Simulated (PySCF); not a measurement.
An unknown gives this computed stick spectrum. Computed with TDDFT PBE0/def2-SVPD, vertical, gas phase, core orbitals frozen in the response (PySCF 2.14.0, density-fitted response routines). Geometries: GFN2-xTB, one conformer each.

```tsv
state	E (eV)	f
S1	4.98	0.0008
S2	6.58	0.012
S3	6.71	0.0005
S4	6.96	0.300
S5	7.37	0.0001
S6	7.45	0.0018
```

Triplets computed (Tamm–Dancoff): 4.51, 5.47 eV.

Orbital energies (eV): HOMO-3 -10.03, HOMO-2 -8.86, HOMO-1 -8.55, HOMO -7.51, LUMO -0.54, LUMO+1 0.09, LUMO+2 1.09.

Question: Which structure fits?
A. `c1coc(CC=C)c1`
B. `CB(C)NC(C)=O`
C. `O=CC#CC1CCC1`

Answer: B. Its S1 lies at 4.98 eV; the nearest of the others has S1 at 5.54 eV. S1 is HOMO→LUMO (94%). Löwdin shares by element: HOMO oxygen 62%, carbon 19% or more, nitrogen 6%; LUMO carbon 22% or more, boron 22%, oxygen 19%, nitrogen 11% (atoms not listed hold the other 26%). At the same level the other candidates give, for their lowest levels:
- `C=CCc1ccco1`: 5.54 eV (f 0.195); 6.23 eV (f 0.006); 6.25 eV (f 0.164); 6.64 eV (f 0.006); 6.80 eV (f 0.009); T1 3.89 eV; HOMO -6.36, LUMO -0.03 eV
- `O=CC#CC1CCC1`: 3.81 eV (f 0.000); 4.49 eV (f 0.000); 5.46 eV (f 0.250); 6.72 eV (f 0.002); 6.76 eV (f 0.000); T1 3.20 eV; HOMO -7.80, LUMO -1.82 eV

Shape of the structure used: `[CH3:1][B:2]([CH3:3])[NH:4][C:5]([CH3:6])=[O:7]`: C1–B2–N4–C5 180°, B2–N4–C5–C6 180°.

Timing: 3 timed runs behind this (TDDFT PBE0/def2-SVPD; inputs of 16 to 17 atoms) took 45 s to 1.8 min of wall time each, on one thread of Arm Neoverse V1 or Intel Xeon at 2.7 GHz (where recorded). Some hosts were shared, so the times are rough.
